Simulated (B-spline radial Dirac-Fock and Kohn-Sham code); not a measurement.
Binding energies of Pa⁶⁷⁺ at several levels of theory

System: Pa⁶⁷⁺, 1s2 2s2 2p6 3s2 3p6 3d6.

The density-functional columns are spherical, spin-unpolarised Dirac-Kohn-Sham results without Breit or QED terms: −ε is minus the orbital energy of the initial state and ΔSCF the difference of two total energies. The reference in the last column comes from ΔSCF Dirac-Fock with Breit, self-energy and vacuum polarisation, finite nucleus, configuration average. All numbers are from a radial B-spline solver, in eV; a selection of levels is shown. For the 1s level of heavy atoms much of the gap between ΔSCF and the reference is the Breit and QED part, -707.9 eV here; for other levels the error of the functional can be larger.

```
level    LDA −ε  LDA ΔSCF  Dirac-Fock
   1s  117453.7  118262.8    117556.2
   2s   25716.4   25909.3     25928.2
2p1/2   25024.2   25264.1     25164.6
2p3/2   21368.2   21565.0     21544.2
   3s    9616.9    9697.0      9731.0
3p1/2    9325.7    9411.4      9406.2
3p3/2    8407.9    8484.7      8493.2
   3d    7862.1    7950.0      7942.7
```

Values without a named source are computed, but for edge energies of neutral atoms, which are taken from tables.
